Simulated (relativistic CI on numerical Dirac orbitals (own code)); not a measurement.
**Rg²⁺ (6d9) in a crystal field**

Calculated by Dirac-Coulomb-Breit CI, separate exchange-only KLI orbitals for each configuration, QED by a radiative potential, valence Slater integrals scaled by 0.65, one configuration in a parametric crystal field (own radial code). The configuration is assumed, with all valence electrons in the open shell. The configuration is assumed, with all valence electrons in the open shell.

Field parameters in Wybourne normalisation: D4h B²₀ = −7Ds, B⁴₀ = 21(Dq − Dt), B⁴₄ = 21√(5/14) Dq. The field is a parameter set, without covalency.

S is read from ⟨S²⟩ = S(S + 1).

Levels (cm⁻¹, degeneracy): 0 (2), 10201 (2), 16989 (2), 31750 (2), 36676 (2).

Question: Which field gives this pattern?
A. D4h, 10Dq = 17300, Ds = -680, Dt = 130 cm⁻¹
B. D4h, 10Dq = 17300, Ds = 2590, Dt = 130 cm⁻¹
C. D4h, 10Dq = 17300, Ds = 1770, Dt = 130 cm⁻¹
D. D4h, 10Dq = 17300, Ds = -1090, Dt = 130 cm⁻¹

Answer: B. D4h, 10Dq = 17300, Ds = 2590, Dt = 130 cm⁻¹, ground level with S = 0.50.
